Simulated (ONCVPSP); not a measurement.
Ra ONCV: all-electron and pseudo phase curves

* Element: radium
* Generator: ONCVPSP 4.0.1
* Type: optimised norm-conserving Vanderbilt (ONCV)
* Functional: PBEsol
* Relativity: fully relativistic
* Frozen core: [Xe] 4f14 5d10
* Valence charge: 10
* Reference configuration: 6s2 6p6 7s2
* Partial waves: 6s+7s: rc 2.85 bohr, ncon 5, nbas 9, qcut 3.8 1/bohr, 2 projectors; 6p: rc 2.45 bohr, ncon 4, nbas 8, qcut 3.1 1/bohr, 2 projectors, debl 2.3 Ha; d scattering state at 0.18 Ha: rc 2.65 bohr, ncon 4, nbas 8, qcut 3.3 1/bohr, 3 projectors, debl 3.2 Ha
* Local potential: polynomial inside 2.35 bohr (lpopt 5, dvloc0 1 Ha)
* Core correction: Teter function, fcfact 4.75, rcfact 1

Open shells are filled in proportion to 2j + 1.

In the d channel the program set the typed energies aside and used 0.050, 3.250, 6.450 Ha (j = l + 1/2; the other j can differ).

The phase is arctan(r·R′/R) of the radial function R(r), unwrapped; energies in Ha, scanned from -3 to 5 Ha. A pole is an energy at which the radial function vanishes at the test radius. The pseudo phase is shifted by a multiple of π to meet the all-electron one at the reference energy, and phase errors are pseudo minus all-electron; the curves can meet again beyond the range given. Levels narrower than the energy grid can be missing from the lists of poles. n/a: not evaluated, since a narrow level or a reset projector energy made the automatic matching unsafe.

Question: For each channel, where are the poles, and over which energies does the pseudopotential scatter like the atom?

Answer:

```
channel  radius (bohr)  reference energy (Ha)  poles, all-electron      poles, pseudo  unbroken range about the reference energy with phases within 0.05 rad  phase error 1 Ha above the reference energy (rad)
      s           2.90                  -0.12          -1.18, 2.00  -1.18, 1.81, 3.40                                                              below 2.1                                             -0.007
   p3/2           2.48                  -0.56                 0.21         0.21, 4.69                                                              below 5.0                                             -0.000
   p1/2           2.48                  -0.76          -0.25, 4.42        -0.26, 3.96                                                              below 4.2                                             -0.002
   d5/2           2.68                   0.05          -2.44, 1.20               1.20                                                             above -2.4                                             -0.001
   d3/2           2.68                   0.05                 1.11               1.10                                                                    n/a                                                n/a
```

Phases in the p3/2 channel:

```tsv
E (Ha)	all-electron	pseudo
-2.98	1.330	1.330
-2.76	1.313	1.313
-2.54	1.291	1.291
-2.32	1.264	1.264
-2.10	1.227	1.227
-1.88	1.175	1.175
-1.66	1.096	1.096
-1.44	0.961	0.961
-1.22	0.689	0.689
-1.00	0.072	0.072
-0.78	-0.739	-0.739
-0.56	-1.164	-1.164
-0.34	-1.360	-1.360
-0.12	-1.469	-1.469
0.10	-1.542	-1.542
0.32	-1.598	-1.598
0.54	-1.647	-1.647
0.76	-1.695	-1.695
0.98	-1.747	-1.747
1.20	-1.810	-1.810
1.42	-1.898	-1.898
1.64	-2.039	-2.039
1.86	-2.306	-2.306
2.08	-2.879	-2.881
2.30	-3.659	-3.663
2.52	-4.105	-4.110
2.74	-4.313	-4.318
2.96	-4.426	-4.431
3.18	-4.497	-4.503
3.40	-4.545	-4.552
3.62	-4.582	-4.590
3.84	-4.610	-4.620
4.06	-4.633	-4.646
4.28	-4.652	-4.669
4.50	-4.670	-4.692
4.72	-4.685	-4.715
4.94	-4.699	-4.744
```

Run time: the ONCVPSP run behind this took 9.2 s of wall time on one thread (processor not recorded).
